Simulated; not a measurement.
## Nudged elastic band run: C2H9BS

Input file:

```yaml
crystal:
  periodic: [false, false, false]
  atoms:
    - { symbol: B, position_ang: [0.229694, -0.037949, 0.504479] }
    - { symbol: S, position_ang: [1.829472, 0.778028, 0.639196] }
    - { symbol: C, position_ang: [-1.129194, 0.744816, 0.615738] }
    - { symbol: C, position_ang: [0.258527, -1.593622, 0.269232] }
    - { symbol: H, position_ang: [0.843895, 0.708731, -2.400335] }
    - { symbol: H, position_ang: [0.367011, 0.589702, -2.982193] }
    - { symbol: H, position_ang: [1.407632, 2.051144, 0.807519] }
    - { symbol: H, position_ang: [-1.041526, 1.839018, 0.675468] }
    - { symbol: H, position_ang: [-1.783322, 0.493586, -0.236474] }
    - { symbol: H, position_ang: [-1.668153, 0.397837, 1.515648] }
    - { symbol: H, position_ang: [-0.385526, -2.102897, 1.00758] }
    - { symbol: H, position_ang: [-0.185387, -1.814529, -0.718388] }
    - { symbol: H, position_ang: [1.256877, -2.053866, 0.302727] }
basis:
  gaussian: { orbitals: def2-SVP }
hamiltonian:
  xc: pbe0
  dispersion: d4
neb:
  order_check: false
  images: 2
  f_tol: 0.05
  max_iterations: 60
  climbing: false
  final_atoms:
    - { symbol: B, position_ang: [-0.14921987, 0.01127663, -0.38610384] }
    - { symbol: S, position_ang: [1.6480287, 0.9412508, 0.37898586] }
    - { symbol: C, position_ang: [-1.29106762, 0.71151778, 0.49174907] }
    - { symbol: C, position_ang: [0.13862687, -1.54152971, -0.12078126] }
    - { symbol: H, position_ang: [2.54567511, 0.57305519, -0.56242141] }
    - { symbol: H, position_ang: [-0.07969781, 0.37293295, -1.55357822] }
    - { symbol: H, position_ang: [1.52201325, 2.18734412, -0.12993973] }
    - { symbol: H, position_ang: [-1.36943317, 1.80403197, 0.36135661] }
    - { symbol: H, position_ang: [-2.25812562, 0.29526932, 0.15619567] }
    - { symbol: H, position_ang: [-1.22021196, 0.49695312, 1.57213039] }
    - { symbol: H, position_ang: [0.23852168, -1.80240802, 0.94697879] }
    - { symbol: H, position_ang: [-0.73688854, -2.10154137, -0.49597823] }
    - { symbol: H, position_ang: [1.01177896, -1.94815378, -0.65839669] }
  initial_path:
    images:
      - { positions_ang: [[0.229694, -0.037949, 0.504479], [1.829472, 0.778028, 0.639196], [-1.129194, 0.744816, 0.615738], [0.258527, -1.593622, 0.269232], [0.843895, 0.708731, -2.400335], [0.367011, 0.589702, -2.982193], [1.407632, 2.051144, 0.807519], [-1.041526, 1.839018, 0.675468], [-1.783322, 0.493586, -0.236474], [-1.668153, 0.397837, 1.515648], [-0.385526, -2.102897, 1.00758], [-0.185387, -1.814529, -0.718388], [1.256877, -2.053866, 0.302727]] }
      - { positions_ang: [[0.12276924, -0.04038703, 0.03932783], [1.90540615, 0.85882905, 0.5417521], [-1.16690059, 0.76829464, 0.42026718], [0.2300417, -1.60552844, 0.06366552], [0.97251136, 0.66326599, -1.49154131], [0.33677198, 0.42242866, -2.08600987], [1.40345935, 2.08223896, 0.72567495], [-1.08604252, 1.8474737, 0.32258132], [-1.99454631, 0.4607171, -0.18934226], [-1.44792516, 0.55993671, 1.43380058], [-0.01196188, -1.96899211, 1.00867909], [-0.45323032, -2.03768773, -0.60054394], [1.189647, -2.0105905, -0.18811419]] }
      - { positions_ang: [[-0.00353539, -0.02397849, -0.25753311], [1.84492505, 0.91323665, 0.45501539], [-1.22085846, 0.75719524, 0.37893754], [0.19007499, -1.58816434, -0.0663389], [1.5397714, 0.61804072, -0.87890345], [0.18786904, 0.35017231, -1.60980495], [1.44158644, 2.127639, 0.41318871], [-1.19534491, 1.83581169, 0.21787752], [-2.15281418, 0.39461154, -0.05845237], [-1.29861148, 0.59297542, 1.45262805], [0.19605402, -1.86882911, 0.98847869], [-0.63706416, -2.13335852, -0.52640735], [1.10794765, -1.9753531, -0.50848876]] }
      - { positions_ang: [[-0.14921987, 0.01127663, -0.38610384], [1.6480287, 0.9412508, 0.37898586], [-1.29106762, 0.71151778, 0.49174907], [0.13862687, -1.54152971, -0.12078126], [2.54567511, 0.57305519, -0.56242141], [-0.07969781, 0.37293295, -1.55357822], [1.52201325, 2.18734412, -0.12993973], [-1.36943317, 1.80403197, 0.36135661], [-2.25812562, 0.29526932, 0.15619567], [-1.22021196, 0.49695312, 1.57213039], [0.23852168, -1.80240802, 0.94697879], [-0.73688854, -2.10154137, -0.49597823], [1.01177896, -1.94815378, -0.65839669]] }
```

Launched with:

```bash
$ dft run input.yaml --threads 2 --pin off --max-ram 3072MiB --backend cpu --events-out ev --progress --plain --runs-dir out
```

Output, in part (warnings, iteration lines, the closing report on the highest movable image, with atoms numbered from 0):

```
NEB end point (image 0): max|allowed force component| = 2.405e-2 eV/Å (the criterion of neb.relax_end_points is 1.000e-2)
NEB end point (image 3): max|allowed force component| = 1.425e-2 eV/Å (the criterion of neb.relax_end_points is 1.000e-2)
NEB iter   1: max|band force component| = 2.476e0 eV/Å  barrier→ = 1.2864 eV  barrier← = 0.7244 eV  Δτ_max = 0.2000 Å  (103 SCF iters)
NEB iter   2: max|band force component| = 1.438e0 eV/Å  barrier→ = 0.9662 eV  barrier← = 0.4042 eV  Δτ_max = 0.1992 Å  (54 SCF iters)
NEB iter   3: max|band force component| = 1.386e0 eV/Å  barrier→ = 0.8979 eV  barrier← = 0.3360 eV  Δτ_max = 0.1110 Å  (54 SCF iters)
NEB iter   4: max|band force component| = 4.579e-1 eV/Å  barrier→ = 0.8050 eV  barrier← = 0.2431 eV  Δτ_max = 0.1984 Å  (55 SCF iters)
NEB iter   5: max|band force component| = 4.426e-1 eV/Å  barrier→ = 0.7425 eV  barrier← = 0.1805 eV  Δτ_max = 0.1985 Å  (54 SCF iters)
NEB iter   6: max|band force component| = 2.201e-1 eV/Å  barrier→ = 0.7069 eV  barrier← = 0.1449 eV  Δτ_max = 0.1957 Å  (55 SCF iters)
NEB iter   7: max|band force component| = 1.841e-1 eV/Å  barrier→ = 0.6786 eV  barrier← = 0.1167 eV  Δτ_max = 0.1910 Å  (55 SCF iters)
NEB iter   8: max|band force component| = 2.436e-1 eV/Å  barrier→ = 0.6469 eV  barrier← = 0.0849 eV  Δτ_max = 0.1006 Å  (53 SCF iters)
NEB iter   9: max|band force component| = 4.349e-1 eV/Å  barrier→ = 0.6251 eV  barrier← = 0.0632 eV  Δτ_max = 0.0501 Å  (55 SCF iters)
NEB iter  10: max|band force component| = 4.619e-1 eV/Å  barrier→ = 0.6131 eV  barrier← = 0.0511 eV  Δτ_max = 0.0250 Å  (55 SCF iters)
NEB iter  11: max|band force component| = 2.915e-1 eV/Å  barrier→ = 0.6065 eV  barrier← = 0.0445 eV  Δτ_max = 0.0250 Å  (55 SCF iters)
NEB iter  12: max|band force component| = 1.468e-1 eV/Å  barrier→ = 0.6036 eV  barrier← = 0.0416 eV  Δτ_max = 0.0499 Å  (49 SCF iters)
NEB iter  13: max|band force component| = 7.578e-2 eV/Å  barrier→ = 0.5996 eV  barrier← = 0.0376 eV  Δτ_max = 0.0340 Å  (55 SCF iters)
NEB iter  14: max|band force component| = 5.470e-2 eV/Å  barrier→ = 0.5990 eV  barrier← = 0.0370 eV  Δτ_max = 0.0108 Å  (55 SCF iters)
NEB iter  15: max|band force component| = 1.783e-2 eV/Å  barrier→ = 0.5985 eV  barrier← = 0.0365 eV  Δτ_max = 0.0000 Å  (96 SCF iters)
Total energy: -13719.70670513 eV, -504.1899218625 hartree
Atom 0 at    -0.096634    -0.135557    -0.472658 Å, force     0.019601     0.013433    -0.011163 eV/Å
Atom 1 at     1.839867     0.819507     0.073805 Å, force     0.014121     0.006864    -0.010742 eV/Å
Atom 2 at    -1.202161     0.735144     0.284776 Å, force    -0.000123    -0.001056    -0.005177 eV/Å
Atom 3 at     0.135857    -1.640342     0.005532 Å, force    -0.015432    -0.014544    -0.004020 eV/Å
Atom 4 at     1.949188     1.731446    -0.914788 Å, force    -0.021694     0.026228    -0.009962 eV/Å
Atom 5 at     0.013562     0.061056    -1.676611 Å, force    -0.003363    -0.009507     0.008149 eV/Å
Atom 6 at     1.450478     1.752175     0.971338 Å, force     0.002509    -0.016632     0.030949 eV/Å
Atom 7 at    -1.225761     1.800747     0.003312 Å, force     0.006063     0.000037    -0.007787 eV/Å
Atom 8 at    -2.188835     0.321810     0.006330 Å, force    -0.000436     0.003560    -0.000850 eV/Å
Atom 9 at    -1.142427     0.665505     1.385242 Å, force     0.003641     0.005037    -0.005103 eV/Å
Atom 10 at     0.207810    -1.759156     1.100362 Å, force    -0.000952     0.000339     0.003107 eV/Å
Atom 11 at    -0.749533    -2.220212    -0.313117 Å, force    -0.001178    -0.007985     0.010211 eV/Å
Atom 12 at     1.008590    -2.132125    -0.453325 Å, force    -0.002757    -0.005773     0.002387 eV/Å
Dipole moment:     0.396710     0.499235     0.148154 e Å
```

It converged. No image climbed, so the highest image needn't sit at the top of the path. A band with more images between the same ends climbed to 1.05 eV, so this one has probably stepped over the top. So few images can step over the top or miss a turn of the path. The orbitals stay closed-shell, which can raise the energy where a bond breaks towards radicals; this wasn't checked here.

Final band (atoms are numbered from 1 in the order of the input):

```json
{"image": "0", "path coordinate (Å)": "0.00", "energy (kJ/mol)": "0.0", "H5–H6 (Å)": "0.76", "B1–H6 (Å)": "3.55", "S2–H5 (Å)": "3.20"}
{"image": "1", "path coordinate (Å)": "1.97", "energy (kJ/mol)": "26.3", "H5–H6 (Å)": "0.77", "B1–H6 (Å)": "2.48", "S2–H5 (Å)": "2.56"}
{"image": "2", "path coordinate (Å)": "3.93", "energy (kJ/mol)": "57.7", "H5–H6 (Å)": "2.67", "B1–H6 (Å)": "1.22", "S2–H5 (Å)": "1.35"}
{"image": "3", "path coordinate (Å)": "5.90", "energy (kJ/mol)": "54.2", "H5–H6 (Å)": "2.81", "B1–H6 (Å)": "1.22", "S2–H5 (Å)": "1.35"}
```

The run took 50 s on 2 threads of Intel(R) Xeon(R) 6975P-C (Granite Rapids), with other jobs on the host, peak memory 0.24 GiB.
